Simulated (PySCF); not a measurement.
C5H12Si.
SMILES with atom numbers: `[CH3:1]/[CH:2]=[C:3](/[CH3:4])[CH2:5][SiH3:6]` (hydrogens: H7, H8, H9 on C1; H10 on C2; H11, H12, H13 on C4; H14, H15 on C5; H16, H17, H18 on Si6)

The same species was optimised twice, with GFN2-xTB and with PBE0-D3(BJ)/def2-SVP (PySCF), and the same property calculations (PySCF, gas phase) were run on both structures.

```tsv
coordinate	GFN2-xTB	PBE0-D3(BJ)/def2-SVP	change
C2=C3 (Å)	1.328	1.344	+0.016
C5–Si6 (Å)	1.908	1.894	-0.014
C3–C5 (Å)	1.497	1.506	+0.009
C1–C2 (Å)	1.495	1.493	-0.002
C3–C4 (Å)	1.501	1.501	0.000
C4–C3–C5 (°)	114.4	115.3	+0.9
C2–C3–C5 (°)	124.5	123.6	-0.9
C3–C5–Si6 (°)	111.7	111.5	-0.2
C1–C2–C3 (°)	127.2	127.4	+0.2
C2–C3–C4 (°)	121.1	121.1	0.0
C2–C3–C5–Si6 (°)	88	88	0
```

Rotational constants: A = 3262, B = 1990, C = 1406 MHz (GFN2-xTB) against A = 3216, B = 1998, C = 1403 MHz (PBE0-D3(BJ)/def2-SVP). Point groups within 0.08 Å: C1 and C1.

On the GFN2-xTB structure: HOMO (eV) -6.51 [PBE0/pcSseg-1]; LUMO (eV) 0.64 [PBE0/pcSseg-1]; dipole (D) 0.44 [PBE0/pcSseg-1]; GIAO shielding of C1 (ppm) 169.6 [PBE0/pcSseg-1]; GIAO shielding of C2 (ppm) 61.5 [PBE0/pcSseg-1]; GIAO shielding of C3 (ppm) 47.4 [PBE0/pcSseg-1]; GIAO shielding of C4 (ppm) 158.5 [PBE0/pcSseg-1]; GIAO shielding of C5 (ppm) 171.1 [PBE0/pcSseg-1]; GIAO shielding of Si6 (ppm) 423.8 [PBE0/pcSseg-1].

Problem. What do these properties become on the PBE0-D3(BJ)/def2-SVP structure?

Solution. 
| property | level | on GFN2-xTB | on PBE0-D3(BJ)/def2-SVP | change |
| --- | --- | --- | --- | --- |
| HOMO (eV) | PBE0/pcSseg-1 | -6.51 | -6.53 | -0.02 |
| LUMO (eV) | PBE0/pcSseg-1 | 0.64 | 0.50 | -0.14 |
| dipole (D) | PBE0/pcSseg-1 | 0.44 | 0.60 | +0.16 |
| energy, GFN2-xTB geometry as zero (kcal/mol) | PBE0/pcSseg-1 | 0.0 | -1.2 | -1.2 |
| GIAO shielding of C1 (ppm) | PBE0/pcSseg-1 | 169.6 | 167.8 | -1.8 |
| GIAO shielding of C2 (ppm) | PBE0/pcSseg-1 | 61.5 | 57.3 | -4.2 |
| GIAO shielding of C3 (ppm) | PBE0/pcSseg-1 | 47.4 | 45.4 | -2.0 |
| GIAO shielding of C4 (ppm) | PBE0/pcSseg-1 | 158.5 | 156.9 | -1.6 |
| GIAO shielding of C5 (ppm) | PBE0/pcSseg-1 | 171.1 | 170.4 | -0.7 |
| GIAO shielding of Si6 (ppm) | PBE0/pcSseg-1 | 423.8 | 422.2 | -1.6 |

The heavy atoms differ by 0.011 Å rms after alignment. Among bonds between heavy atoms C2=C3 changes most (+0.016 Å). Changes are differences of the printed values. Neither structure is proved a minimum here.

Shape of the structure used: `[CH3:1]/[CH:2]=[C:3](/[CH3:4])[CH2:5][SiH3:6]`: C2–C3–C5–Si6 88°.

Wall-clock times with 18 atoms in the input: PBE0/pcSseg-1 NMR shielding (2 runs), 24 to 44 s each; PBE0-D3(BJ)/def2-SVP geometry optimisation, 99 s. They ran on one thread of Arm Neoverse N1 or Arm Neoverse V1. The times give a sense of scale, and aren't a controlled comparison. The hosts were shared with other jobs.
